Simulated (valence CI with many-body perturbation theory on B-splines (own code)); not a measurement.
**Fr71+: electric-dipole lines**

Computed by configuration interaction combined with many-body perturbation theory (CI+MBPT): six valence electrons over a frozen Dirac-Fock core [Ne], radial functions for each j: 9 s, 9 p, 8 d, 6 f, 3 g, 1 h, with the one-electron correlation potential Σ1 (screened to all orders), the two-electron term Σ2, the three-electron term Σ3, Breit, model QED; selected single and double excitations, second order for the rest, scaled by the run's own slope (own B-spline code, finite nucleus).

No measured spectrum was set against this ion. As an estimate, large intervals hold to a few tenths of a per cent, small ones and those within an open d or f shell to about a per cent. Among the levels kept, up to 1200 cm⁻¹ of a level comes from second order outside the variational space, and about a tenth of that is noise between levels of different J, which matters for small intervals.

Lines 51 to 100 of 136 in falling wavelength, among levels below 94.191 Ry, chosen from the strongest by gf and those to the six lowest levels. Wavelengths and rates use the calculated energies. Electric multipoles are in the length gauge with retardation, E1 and E2 with the static RPA response of the core. Weak lines are less certain than strong ones. Lines between different terms over intervals too small for the method are left out, as are lines whose strength nearly cancels. The highest levels of a list are the least certain.

Levels are named by their leading jj configuration (3d3/2^4 stands for four electrons in 3d with j = 3/2), which in mixed levels can hold well under half, so a name can repeat and another be missing. Letters in brackets count levels of one name in rising energy.

```tsv
λ vac (nm)	Upper	Lower	A (s⁻¹)	S (a.u.) with core polarisation	S without
2.844	(3s^2 3p1/2 3p3/2^2 3d5/2) J=3 [a]	(3s^2 3p1/2 3p3/2^3) J=2	2.05e+09	1.63e-04	1.64e-04
2.819	(3s^2 3p1/2 3p3/2^2 3d5/2) J=4 [b]	(3s^2 3p1/2^2 3d3/2 3d5/2) J=4	2.86e+08	2.84e-05	2.88e-05
2.797	(3s^2 3p1/2 3p3/2^2 3d5/2) J=5	(3s^2 3p1/2^2 3d3/2 3d5/2) J=4	1.06e+09	1.26e-04	1.27e-04
2.795	(3s^2 3p1/2 3p3/2^2 3d5/2) J=3 [a]	(3s^2 3p1/2^2 3d3/2 3d5/2) J=3	1.06e+08	8.00e-06	8.11e-06
2.792	(3s^2 3p1/2 3p3/2^2 3d5/2) J=1 [a]	(3s^2 3p1/2^2 3d3/2 3d5/2) J=1	2.28e+08	7.34e-06	7.44e-06
2.775	(3s^2 3p1/2 3p3/2^2 3d5/2) J=0	(3s^2 3p1/2^2 3d3/2 3d5/2) J=1	1.15e+09	1.21e-05	1.23e-05
2.725	(3s^2 3p1/2 3p3/2^2 3d3/2) J=2 [a]	(3s^2 3p1/2^2 3d3/2^2) J=2	1.63e+08	8.15e-06	8.24e-06
2.714	(3s^2 3p1/2 3p3/2^2 3d5/2) J=1 [a]	(3s^2 3p1/2 3p3/2^3) J=2	1.60e+11	4.72e-03	4.77e-03
2.703	(3s^2 3p1/2 3p3/2^2 3d5/2) J=4 [b]	(3s^2 3p1/2^2 3d3/2 3d5/2) J=3	9.12e+08	8.00e-05	8.10e-05
2.669	(3s^2 3p1/2 3p3/2^2 3d3/2) J=3 [a]	(3s^2 3p1/2^2 3d3/2^2) J=2	9.10e+08	5.98e-05	6.05e-05
2.659	(3s^2 3p1/2^2 3d5/2^2) J=2	(3s^2 3p1/2^2 3p3/2 3d5/2) J=1	3.31e+11	1.54e-02	1.55e-02
2.649	(3s^2 3p1/2 3p3/2^2 3d5/2) J=1 [a]	(3s^2 3p1/2 3p3/2^3) J=1	1.03e+11	2.84e-03	2.86e-03
2.645	(3s^2 3p1/2^2 3d5/2^2) J=4	(3s^2 3p1/2^2 3p3/2 3d5/2) J=3	8.93e+11	7.34e-02	7.41e-02
2.644	(3s^2 3p1/2 3p3/2^3) J=1	(3s^2 3p1/2^2 3p3/2 3d3/2) J=0	2.42e+08	6.63e-06	6.71e-06
2.643	(3s^2 3p1/2 3p3/2^3) J=1	(3s^2 3p1/2^2 3p3/2 3d3/2) J=1	3.62e+08	9.90e-06	1.00e-05
2.634	(3s^2 3p1/2 3p3/2^2 3d5/2) J=0	(3s^2 3p1/2 3p3/2^3) J=1	2.56e+11	2.31e-03	2.33e-03
2.624	(3s^2 3p1/2^2 3d3/2 3d5/2) J=3	(3s^2 3p1/2^2 3p3/2 3d3/2) J=3	9.95e+10	6.21e-03	6.27e-03
2.612	(3s^2 3p1/2^2 3p3/2 3d5/2) J=2	(3s^2 3p1/2^2 3p3/2^2) J=2	3.94e+11	1.73e-02	1.75e-02
2.594	(3s^2 3p1/2 3p3/2^2 3d5/2) J=2 [a]	(3s^2 3p1/2 3p3/2^3) J=2	1.09e+10	4.72e-04	4.76e-04
2.582	(3s^2 3p1/2 3p3/2^3) J=2	(3s^2 3p1/2^2 3p3/2 3d3/2) J=3	9.56e+06	4.06e-07	4.09e-07
2.582	(3s^2 3p1/2 3p3/2^3) J=1	(3s^2 3p1/2^2 3p3/2 3d3/2) J=2	4.51e+06	1.15e-07	1.17e-07
2.582	(3s^2 3p1/2 3p3/2^2 3d5/2) J=3 [b]	(3s^2 3p1/2^2 3d3/2 3d5/2) J=2	2.04e+08	1.22e-05	1.23e-05
2.582	(3s^2 3p1/2 3p3/2^3) J=2	(3s^2 3p1/2^2 3p3/2 3d3/2) J=1	1.60e+09	6.80e-05	6.89e-05
2.581	(3s^2 3p1/2 3p3/2^2 3d5/2) J=1 [b]	(3s^2 3p1/2^2 3d3/2 3d5/2) J=1	6.46e+08	1.65e-05	1.67e-05
2.579	(3s^2 3p1/2^2 3d5/2^2) J=2	(3s^2 3p1/2^2 3p3/2 3d5/2) J=3	1.77e+11	7.51e-03	7.59e-03
2.563	(3s^2 3p1/2^2 3d3/2 3d5/2) J=3	(3s^2 3p1/2^2 3p3/2 3d3/2) J=2	5.09e+11	2.96e-02	2.99e-02
2.551	(3s^2 3p1/2^2 3d3/2 3d5/2) J=2	(3s^2 3p1/2^2 3p3/2 3d3/2) J=3	2.84e+10	1.16e-03	1.18e-03
2.551	(3s^2 3p1/2 3p3/2^2 3d5/2) J=3 [b]	(3s^2 3p1/2 3p3/2^3) J=2	2.18e+09	1.25e-04	1.26e-04
2.551	(3s^2 3p1/2^2 3d3/2 3d5/2) J=2	(3s^2 3p1/2^2 3p3/2 3d3/2) J=1	3.99e+11	1.64e-02	1.65e-02
2.548	(3s^2 3p1/2^2 3p3/2 3d5/2) J=1	(3s^2 3p1/2^2 3p3/2^2) J=0	6.58e+11	1.61e-02	1.63e-02
2.545	(3s^2 3p1/2 3p3/2^2 3d5/2) J=1 [b]	(3s^2 3p1/2^2 3d3/2 3d5/2) J=2	3.40e+08	8.29e-06	8.39e-06
2.535	(3s^2 3p1/2 3p3/2^2 3d5/2) J=2 [a]	(3s^2 3p1/2 3p3/2^3) J=1	3.72e+10	1.50e-03	1.51e-03
2.530	(3s^2 3p1/2 3p3/2^2 3d5/2) J=2 [b]	(3s^2 3p1/2 3p3/2^3) J=2	2.43e+11	9.72e-03	9.82e-03
2.524	(3s^2 3p1/2 3p3/2^3) J=2	(3s^2 3p1/2^2 3p3/2 3d3/2) J=2	1.36e+09	5.40e-05	5.47e-05
2.523	(3s^2 3p1/2^2 3d3/2 3d5/2) J=4	(3s^2 3p1/2^2 3p3/2 3d3/2) J=3	7.08e+11	5.05e-02	5.10e-02
2.516	(3s^2 3p1/2^2 3d3/2 3d5/2) J=1	(3s^2 3p1/2^2 3p3/2 3d3/2) J=0	3.49e+11	8.23e-03	8.32e-03
2.515	(3s^2 3p1/2^2 3d3/2 3d5/2) J=1	(3s^2 3p1/2^2 3p3/2 3d3/2) J=1	3.25e+11	7.66e-03	7.74e-03
2.515	(3s^2 3p1/2 3p3/2^2 3d5/2) J=1 [b]	(3s^2 3p1/2 3p3/2^3) J=2	3.61e+11	8.50e-03	8.59e-03
2.508	(3s^2 3p1/2 3p3/2^2 3d5/2) J=3 [c]	(3s^2 3p1/2^2 3d3/2 3d5/2) J=2	5.18e+08	2.82e-05	2.86e-05
2.500	(3s^2 3p1/2 3p3/2^2 3d3/2) J=1 [c]	(3s^2 3p1/2^2 3d3/2^2) J=0	1.04e+09	2.41e-05	2.44e-05
2.497	(3s^2 3p1/2^2 3p3/2 3d5/2) J=3	(3s^2 3p1/2^2 3p3/2^2) J=2	1.18e+12	6.35e-02	6.42e-02
2.494	(3s^2 3p1/2^2 3d3/2 3d5/2) J=2	(3s^2 3p1/2^2 3p3/2 3d3/2) J=2	2.54e+11	9.72e-03	9.82e-03
2.488	(3s^2 3p1/2^2 3d5/2^2) J=0	(3s^2 3p1/2^2 3p3/2 3d5/2) J=1	1.56e+12	1.19e-02	1.20e-02
2.479	(3s^2 3p1/2 3p3/2^2 3d5/2) J=3 [c]	(3s^2 3p1/2 3p3/2^3) J=2	1.45e+12	7.60e-02	7.68e-02
2.476	(3s^2 3p1/2^2 3d5/2^2) J=4	(3s^2 3p1/2^2 3p3/2 3d5/2) J=4	3.38e+11	2.28e-02	2.30e-02
2.474	(3s^2 3p1/2 3p3/2^2 3d5/2) J=2 [b]	(3s^2 3p1/2 3p3/2^3) J=1	9.34e+11	3.49e-02	3.52e-02
2.467	(3s^2 3p1/2^2 3d5/2^2) J=2	(3s^2 3p1/2^2 3p3/2 3d5/2) J=2	8.93e+11	3.31e-02	3.34e-02
2.460	(3s^2 3p1/2^2 3d3/2 3d5/2) J=1	(3s^2 3p1/2^2 3p3/2 3d3/2) J=2	4.69e+10	1.03e-03	1.04e-03
2.459	(3s^2 3p1/2 3p3/2^2 3d5/2) J=1 [b]	(3s^2 3p1/2 3p3/2^3) J=1	9.52e+11	2.10e-02	2.12e-02
2.441	(3s^2 3p1/2 3p3/2^2 3d5/2) J=3 [c]	(3s^2 3p1/2^2 3d3/2 3d5/2) J=3	6.06e+08	3.05e-05	3.09e-05
```

Timing: the calculation behind this took 6.7 min of wall time on one thread of Intel Xeon at 2.3 GHz. The host was shared, so the time is rough.
